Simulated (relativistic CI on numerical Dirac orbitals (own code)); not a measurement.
# One change at a time: Ac³⁴⁺

Base calculation: Dirac-Coulomb-Breit CI, separate exchange-only KLI orbitals for each configuration, model QED (radiative potential, 1s self-energy scaled to tabulated hydrogen-like ionisation energies), unscaled Slater integrals.

Configuration list (outside the closed core [Ar] 3d10): 4s²4p⁶4d¹⁰4f⁹, 4s²4p⁶4d⁹4f¹⁰, 4s²4p⁶4d¹⁰4f⁸5s, 4s²4p⁶4d⁸4f¹¹, 4s²4p⁶4d¹⁰4f⁷5s², 4s²4p⁶4d¹⁰4f⁸5p, 4s²4p⁵4d¹⁰4f¹⁰, 4s²4p⁶4d¹⁰4f⁸5d, 4s4p⁶4d¹⁰4f¹⁰, 4p⁶4d¹⁰4f¹¹, 4s4p⁵4d¹⁰4f¹¹. Levels of other configurations are missing.

Variants: (1) QED terms removed; (2) configuration mixing switched off. Shifts of the energy above 4s²4p⁶4d¹⁰4f⁹ ⁶H°15/2, in cm⁻¹, for the lowest level and the first level of each name with at least 55 % of one term (blank where a level changes its place among those of its configuration and J or its character, or is not in the variant):

```csv
Level,Base,Δ(1),Δ(2)
4s²4p⁶4d¹⁰4f⁹ ⁶H°15/2,0.0,0.0,0.0
4s²4p⁶4d¹⁰4f⁹ ⁶H°13/2,61932.7,-275.0,-437.3
4s²4p⁶4d¹⁰4f⁹ ⁴M°21/2,111378.0,-247.3,-4024.4
4s²4p⁶4d¹⁰4f⁹ ⁴M°19/2,184061.1,-523.4,-3593.3
4s²4p⁶4d¹⁰4f⁹ ⁴P°1/2,186780.5,-525.0,+3360.1
```

At this charge energies of transitions that change n are usually good to better than 1 %, and those within a shell (Δn = 0) to a few per cent. Terms inside the open d or f shell come out 10 to 20 % too wide with unscaled integrals.

Ionisation energy from the two ground configurations alone: base 1393.02 eV. The NIST ASD value (theoretical) is 1380 eV.

LS names give the leading component of a level, which can be under half, so a name can repeat, a term be missing and a line seem to break the LS rules.

Cost: 3 timed runs behind this needed 19 to 21 s of wall time each, on one thread (processor not recorded).
